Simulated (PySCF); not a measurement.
SMILES C1=C(C#C)C2(C=C1)CCC2, C$_{10}$H$_{10}$

Molfile (atoms numbered from 1):
```
C10H10
     RDKit          3D

 20 21  0  0  0  0  0  0  0  0999 V2000
    2.8058    1.5013    0.8132 C   0  0  0  0  0  0  0  0  0  0  0  0
    2.0765    0.5411    0.6526 C   0  0  0  0  0  0  0  0  0  0  0  0
    1.1719   -0.5285    0.4704 C   0  0  0  0  0  0  0  0  0  0  0  0
    1.4443   -1.8504    0.2952 C   0  0  0  0  0  0  0  0  0  0  0  0
    0.1925   -2.5813    0.1481 C   0  0  0  0  0  0  0  0  0  0  0  0
   -0.8393   -1.7140    0.2328 C   0  0  0  0  0  0  0  0  0  0  0  0
   -0.3210   -0.3272    0.4453 C   0  0  0  0  0  0  0  0  0  0  0  0
   -0.9326    0.7448   -0.5073 C   0  0  0  0  0  0  0  0  0  0  0  0
   -1.9490    1.1058    0.5877 C   0  0  0  0  0  0  0  0  0  0  0  0
   -1.0078    0.4489    1.6099 C   0  0  0  0  0  0  0  0  0  0  0  0
    3.4652    2.3374    0.9532 H   0  0  0  0  0  0  0  0  0  0  0  0
    2.4412   -2.2921    0.2692 H   0  0  0  0  0  0  0  0  0  0  0  0
    0.1197   -3.6590   -0.0055 H   0  0  0  0  0  0  0  0  0  0  0  0
   -1.9014   -1.9545    0.1610 H   0  0  0  0  0  0  0  0  0  0  0  0
   -1.2977    0.3902   -1.4816 H   0  0  0  0  0  0  0  0  0  0  0  0
   -0.2051    1.5546   -0.6673 H   0  0  0  0  0  0  0  0  0  0  0  0
   -2.8914    0.5484    0.4762 H   0  0  0  0  0  0  0  0  0  0  0  0
   -2.1908    2.1693    0.7278 H   0  0  0  0  0  0  0  0  0  0  0  0
   -0.3010    1.1769    2.0352 H   0  0  0  0  0  0  0  0  0  0  0  0
   -1.4360   -0.1551    2.4224 H   0  0  0  0  0  0  0  0  0  0  0  0
  1  2  3  0
  2  3  1  0
  3  4  2  0
  4  5  1  0
  5  6  2  0
  6  7  1  0
  7  8  1  0
  8  9  1  0
  9 10  1  0
  7  3  1  0
 10  7  1  0
  1 11  1  0
  4 12  1  0
  5 13  1  0
  6 14  1  0
  8 15  1  0
  8 16  1  0
  9 17  1  0
  9 18  1  0
 10 19  1  0
 10 20  1  0
M  END
```

Method: quadratic response CAM-B3LYP/aug-cc-pVDZ first hyperpolarisability, Taylor convention, gas phase (PySCF 2.14.0). Geometry: PBE0-D3(BJ)/def2-SVP.

Q: Give the tensor of the second harmonic β(−2ω;ω,ω) at 1064 nm in the axes of these coordinates.

A: In au, Taylor convention; rows are the first index (the induced dipole):
```tsv
	xx	yy	zz	xy	xz	yz
x	-124.0	-146.0	+15.7	-90.9	-18.7	-26.8
y	-74.7	-44.2	0.0	-139.8	-25.2	-12.3
z	-16.4	-12.9	+3.3	-25.9	+16.0	+2.0
```
Norm of βᵢ = ⅓ Σⱼ (βᵢⱼⱼ + βⱼᵢⱼ + βⱼⱼᵢ): 282.3 au, hyper-Rayleigh value 127.1 au.

Cost: the PySCF run behind this (20 atoms in its input) took 87 s of wall time on one thread of Intel Xeon 6975P-C, with a peak memory of 1.5 GiB. The host was shared with other jobs.
